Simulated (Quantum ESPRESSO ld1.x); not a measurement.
All-electron atom: neutral polonium in [Hg] 6p3.75 7p0.25 (fractional occupations, a model configuration). Calculated with ld1.x of Quantum ESPRESSO 7.5: scalar-relativistic Kohn-Sham, LDA (Slater exchange, Perdew-Wang correlation), spin-polarised, spherical densities, point nucleus; open shells are filled with parallel spins first.

Normalised radial functions P(r) = r R(r), r in bohr:

```
   r/bohr * 5d up, o 5d down, + 6s up (the largest magnitude, 1.05, reaches the edge; | marks zero, & curves that meet)
0.0008495                             &+
 0.001208                             &+
 0.001718                             &+
 0.002462                             & +
 0.003501                             & +
 0.004978                             & +
 0.007078                             & +
  0.01006                             & +
  0.01431                             &+
  0.02035                            +|&
  0.02893                          +  | &
  0.04147                         +   |   &
  0.05896                           + |      &
  0.08384                             | +      &
   0.1192                             |    +   &
   0.1695                             |&+
    0.241                   &    +    |
   0.3427               &       +     |
   0.4873                            &|    +
   0.6985                             |         +       &
   0.9932                           + |                          &
    1.412           +                 |                    &
    2.008         +                   |         &
    2.855                 +           |  &
     4.06                         +   &
    5.773                            +&
    8.209                             &
    11.77                             &
    16.73                             &
    23.79                             &
    33.82                             &
```

5d up: eigenvalue -34.772 eV, 2 radial nodes at r = 0.177, 0.500 bohr, <r> = 1.18 bohr, 90 % of the charge inside 1.76 bohr. 5d down: eigenvalue -34.503 eV, 2 radial nodes at r = 0.177, 0.500 bohr, <r> = 1.17 bohr, 90 % of the charge inside 1.75 bohr. 6s up: eigenvalue -18.905 eV, 5 radial nodes at r = 0.0180, 0.0727, 0.187, 0.419, 0.956 bohr, <r> = 2.05 bohr, 90 % of the charge inside 2.97 bohr.

The calculation behind this took 1 s of wall time on one thread (processor not recorded).
